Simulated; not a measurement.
Reactions of CH$_{9}$AlOSi$_{2}$, SMILES `[CH3][AlH][O][SiH2][SiH3]`.

Computed with an electronic-structure code on PBE0-D4/def2-TZVP structures; ΔE is electronic, products minus reactants. CBS: MP2 limit from def2 TZ/QZ plus the TZ coupled-cluster correction, frozen cores. This one scheme is used for every species. Functionals use def2-TZVPP. Elements past krypton have def2 core potentials. For Te outer-core shells are correlated without core-valence functions, which leaves a few kJ/mol of doubt a bond. Each species was taken in one conformer, which may not be the lowest.

```
                                                                                  reaction  CCSD(T)/CBS(def2) (eV)
       `[CH3][AlH][O][SiH2][SiH3]` + `O[SiH2]O` → `[CH3][AlH][O][SiH2]O` + `O[SiH2][SiH3]`                       ?
   `[CH3][AlH][O][SiH2][SiH3]` + `C=N[SiH2]N` → `C=N[SiH2]N[SiH3]` + `[CH3][AlH][O][SiH3]`                       ?
             `[CH3][AlH][O][SiH2][SiH3]` + `N=CO` → `[CH3][AlH][C](=N)O` + `O[SiH2][SiH3]`                    1.76
`[CH3][AlH][O][SiH2][SiH3]` + `BN[SiH2]Cl` → `BN([SiH2][SiH3])[SiH2]Cl` + `[CH3][AlH][OH]`                    0.64
               `[CH3][AlH][O][SiH2][SiH3]` + H₂Te → `[SiH3][SiH2][TeH]` + `[CH3][AlH][OH]`                    0.37
    `[CH3][AlH][O][SiH2][SiH3]` + `[NH2][AlH2]` → `[CH3][AlH][NH][AlH2]` + `O[SiH2][SiH3]`                    0.72
                 `[CH3][AlH][O][SiH2][SiH3]` + `NCS` → `NCS[SiH3]` + `[CH3][AlH][O][SiH3]`                   -0.61
    `[CH3][AlH][O][SiH2][SiH3]` + `FC[SiH3]` → `FC([SiH3])[SiH2][SiH3]` + `[CH3][AlH][OH]`                    1.18
           `[CH3][AlH][O][SiH2][SiH3]` + `O[Si]F` → `F[Si]O[SiH3]` + `[CH3][AlH][O][SiH3]`                   -1.06
   `[CH3][AlH][O][SiH2][SiH3]` + `C[SiH]1CO1` → `[SiH3]C[SiH]1CO1` + `[CH3][AlH][O][SiH3]`                       ?
```

Problem. Fill in the missing values. (Best estimate.)

Solution. The calculation gave: `[CH3][AlH][O][SiH2][SiH3]` + `O[SiH2]O` → `[CH3][AlH][O][SiH2]O` + `O[SiH2][SiH3]`: +0.04 eV; `[CH3][AlH][O][SiH2][SiH3]` + `C=N[SiH2]N` → `C=N[SiH2]N[SiH3]` + `[CH3][AlH][O][SiH3]`: -0.62 eV; `[CH3][AlH][O][SiH2][SiH3]` + `C[SiH]1CO1` → `[SiH3]C[SiH]1CO1` + `[CH3][AlH][O][SiH3]`: -0.08 eV.

Largest T1 diagnostic: 0.015, for `O[Si]F`.

Wall-clock times of runs on species here (3 to 15 atoms): PBE0-D4/def2-TZVPP single point (24 runs), 0.25 to 6.5 s each on 2 to 4 threads, plus one NVIDIA H100 GPU for 2 of the runs; PBE0-D4/def2-TZVP relaxation (24 runs), 1.4 s to 2.5 min each on 2 to 4 threads, plus one NVIDIA H100 GPU for 2 of the runs; CCSD(T)/def2-TZVPP single point (24 runs), 0.75 s to 18 min each on 2 to 4 threads, plus one NVIDIA H100 GPU for 3 of the runs; PBE0-D4/def2-TZVP vibrational analysis (19 runs), 1.5 s to 3.6 min each on 2 to 4 threads. They ran on various AMD EPYC, Arm Neoverse and Intel Xeon processors (where recorded). Some hosts and some GPUs were shared, and the program was a development build.
